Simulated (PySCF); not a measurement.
Isomers of C5H9FO2Si2, mass 176.013 u with the commonest isotopes. Method used: PBE0/pcSseg-1 in PySCF (dipole) on a GFN2-xTB geometry, gas phase. One conformer each, none proved a minimum here; rigid rotors.

Question: Order these by rotational constant A, largest first.
A. `[CH3:1][C:2](=[O:3])[O:4][Si@H:5]1[SiH2:6][C:7]([F:8])=[C:9]1[CH3:10]` with C1–C2–O4–Si5 178°, C2–O4–Si5–Si6 80°
B. `[CH3:1][O:2][C:3](=[O:4])[C@@H:5]([SiH3:6])[C:7]#[C:8][SiH2:9][F:10]` with C1–O2–C3–O4 0°, O2–C3–C5–Si6 89°
C. `[CH3:1][SiH2:2][C@H:3]([F:4])[C:5]#[C:6][SiH2:7][O:8][CH:9]=[O:10]` with C1–Si2–C3–F4 -177°, C6–Si7–O8–C9 -178°, Si7–O8–C9–O10 1°

Answer: C (1900 MHz), A (1771 MHz), B (1731 MHz).

Question: Order these by radius of gyration √(Σ m r²/M), largest first.
A. `[CH3:1][C:2](=[O:3])[O:4][Si@H:5]1[SiH2:6][C:7]([F:8])=[C:9]1[CH3:10]` with C1–C2–O4–Si5 178°, C2–O4–Si5–Si6 80°
B. `[CH3:1][SiH2:2][C@H:3]([F:4])[C:5]#[C:6][SiH2:7][O:8][CH:9]=[O:10]` with C1–Si2–C3–F4 -177°, C6–Si7–O8–C9 -178°, Si7–O8–C9–O10 1°
C. `[CH3:1][O:2][C:3](=[O:4])[C@@H:5]([SiH3:6])[C:7]#[C:8][SiH2:9][F:10]` with C1–O2–C3–O4 0°, O2–C3–C5–Si6 89°

Answer: B (3.135 Å), C (2.980 Å), A (2.496 Å).

Question: Order these by rotational constant B, smallest first.
A. `[CH3:1][SiH2:2][C@H:3]([F:4])[C:5]#[C:6][SiH2:7][O:8][CH:9]=[O:10]` with C1–Si2–C3–F4 -177°, C6–Si7–O8–C9 -178°, Si7–O8–C9–O10 1°
B. `[CH3:1][C:2](=[O:3])[O:4][Si@H:5]1[SiH2:6][C:7]([F:8])=[C:9]1[CH3:10]` with C1–C2–O4–Si5 178°, C2–O4–Si5–Si6 80°
C. `[CH3:1][O:2][C:3](=[O:4])[C@@H:5]([SiH3:6])[C:7]#[C:8][SiH2:9][F:10]` with C1–O2–C3–O4 0°, O2–C3–C5–Si6 89°

Answer: A (326.6 MHz), C (378.8 MHz), B (579.3 MHz).

```csv
SMILES,point group,Ia (u·Å²),Ib (u·Å²),Ic (u·Å²),κ,μa (D),μb (D),μc (D)
CC(=O)O[Si@H]1[SiH2]C(F)=C1C,C1,285.35,872.43,1035.27,-0.86,1.30,1.73,0.36
COC(=O)[C@@H]([SiH3])C#C[SiH2]F,C1,291.89,1334.22,1499.77,-0.94,3.30,0.84,0.08
C[SiH2][C@H](F)C#C[SiH2]OC=O,C1,266.00,1547.33,1646.40,-0.98,2.75,1.69,0.52
```

Timing: 3 timed runs behind this (PBE0/pcSseg-1 NMR shielding; inputs of 19 atoms) took 59 s to 1.9 min of wall time each, on one thread of Arm Neoverse N1 or Arm Neoverse V1. The hosts were shared with other jobs.
